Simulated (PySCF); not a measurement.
These 3 structures share the formula C3H12O2Si3. Computed with PBE0-D3(BJ)/def2-SVP geometry optimisation, gas phase (PySCF 2.14.0). One conformer each; no zero-point energy, no entropy. No frequencies were run at this level. Point groups hold within 0.08 Å.

Question: Rank from lowest to highest electronic energy at this level (kcal/mol).
A. `[CH3:1][C@@H:2]1[CH2:3][SiH2:4][O:5][Si@@H:6]1[O:7][SiH3:8]` with O5–Si6–O7–Si8 -3°, C1–C2–C3–Si4 -85°, C2–C3–Si4–O5 -29°, C3–Si4–O5–Si6 10°, Si4–O5–Si6–O7 127°
B. `[CH2:1]=[CH:2][CH2:3][SiH:4]([O:5][SiH3:6])[O:7][SiH3:8]` with C1–C2–C3–Si4 -104°, C2–C3–Si4–O5 -59°, C3–Si4–O5–Si6 101°, C3–Si4–O7–Si8 -56°
C. `[SiH3:1][O:2][SiH2:3][O:4][SiH2:5][CH:6]1[CH2:7][CH2:8]1` with Si1–O2–Si3–O4 -6°, O2–Si3–O4–Si5 54°, Si3–O4–Si5–C6 -31°, O4–Si5–C6–C7 -87°

Answer: A (0.0), B (23.4), C (26.5).

As drawn, the highest has a three-membered ring, which the lowest lacks.

```csv
SMILES,E (Eh),E rel (kcal/mol),dipole (D),point group,"A, B, C (MHz)"
C[C@@H]1C[SiH2]O[Si@@H]1O[SiH3],-1139.50429,0.0,1.71,C1,"1951, 831.7, 722.8"
C=CC[SiH](O[SiH3])O[SiH3],-1139.46708,23.4,0.79,C1,"1210, 917.0, 742.5"
[SiH3]O[SiH2]O[SiH2]C1CC1,-1139.46210,26.5,1.48,C1,"1431, 855.9, 563.5"
```

Cost: 3 timed runs behind this (PBE0-D3(BJ)/def2-SVP geometry optimisation; inputs of 20 atoms) took 6.3 to 8.8 min of wall time each, on one thread of Intel Xeon Platinum 8488C (where recorded). Some hosts were shared with other jobs.
